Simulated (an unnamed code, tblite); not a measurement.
## Ligand exchange: C3H7N + C2H10Si2 → C3H8Si + C2H9NSi

Species: C3H7N (allylamine) `C=CCN`, singlet; C2H10Si2 `CC[SiH2][SiH3]`, singlet; C3H8Si (prop-2-enylsilane) `C=CC[SiH3]`, singlet; C2H9NSi `CC[SiH2]N`, singlet. The partners trade NH2 for SiH3: C–NH2 and Si–SiH3 bonds give way to C–SiH3 and Si–NH2.

Shapes, held fixed at every level: PBE0-D4/def2-TZVP. Flexible molecules stand in one conformer, not always the lowest. Programs: unnamed code, tblite 0.8.0. Electronic energies: no zero-point or thermal term.

Estimate ΔE of this reaction.

The highest level, CCSD(T)/CBS estimate, gives ΔE = -117.7 kJ/mol; the levels span -153.2 to -97.9. The column of differences is taken from that level and isn't an error. No measured value is set beside it here. The CBS estimate extrapolates MP2 from def2-TZVPP and def2-QZVPP and adds CCSD(T) − MP2 in the triple-zeta set, cores frozen.

```csv
level,kind,ΔE (kJ/mol),less CCSD(T)/CBS estimate
GFN1-xTB,semi-empirical,-153.2,-35.5
HF/def2-TZVPP,Hartree–Fock,-121.4,-3.7
PBE-D4/def2-TZVPP,GGA,-97.9,+19.8
B3LYP-D4/def2-TZVPP,global hybrid,-113.2,+4.5
PBE0-D4/def2-TZVPP,global hybrid,-103.9,+13.8
wB97M-V/def2-TZVPP,range-separated hybrid,-122.2,-4.5
B2PLYP/def2-TZVPP,double hybrid,-118.1,-0.4
CCSD/def2-TZVPP,coupled cluster or CI,-115.9,+1.8
CCSD(T)/CBS estimate,coupled cluster or CI,-117.7,0.0
```

The unnamed code was a development build.
